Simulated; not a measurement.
Values are calculated unless marked as measured or tabulated.
Ionisation of neutral neptunium, [Rn] 5f4 6d1 7s2, to Np+, [Rn] 5f4 6d1 7s1, under several functionals. Dirac Kohn-Sham, spin-unpolarised, spherical densities, finite nucleus; open shells fill j = l - 1/2 first; a radial shooting solver on a logarithmic mesh with Libxc functionals.

functional                                      E(Np) (hartree)  Exc (hartree)  IE (eV)  -e(HOMO) (eV)  <r> HOMO (bohr)  IE error (eV)
LDA (Slater exchange, Perdew-Wang correlation)      -28845.7407      -473.6321    6.961          2.632            3.132         +0.696
B86b exchange with PBE correlation                  -28861.8818      -489.9054    6.764          2.486            3.151         +0.499
AM05                                                -28846.4081      -474.3060    6.705          2.440            3.140         +0.440
exchange-only LDA                                   -28835.8524      -463.6429    6.072          1.688            3.250         -0.193
Wu-Cohen GGA                                        -28858.4095      -486.4068    6.775          2.497            3.136         +0.509

NIST Atomic Spectra Database: 6.266 eV (measured). Closest: exchange-only LDA. The Delta-SCF values span 0.89 eV, the total energies 26.03 hartree. The highest occupied level is 6d3/2. Spin polarisation and multiplet splitting are left out, so open shells lie too high by an amount that depends on their filling.

Beside tabulated values, note that spin-unpolarised runs miss the spin-polarisation part of the exchange energy of open shells.

Run times: 10 timed runs behind this took 0.19 to 0.21 s of wall time each (median 0.2 s), on one thread (processor not recorded).
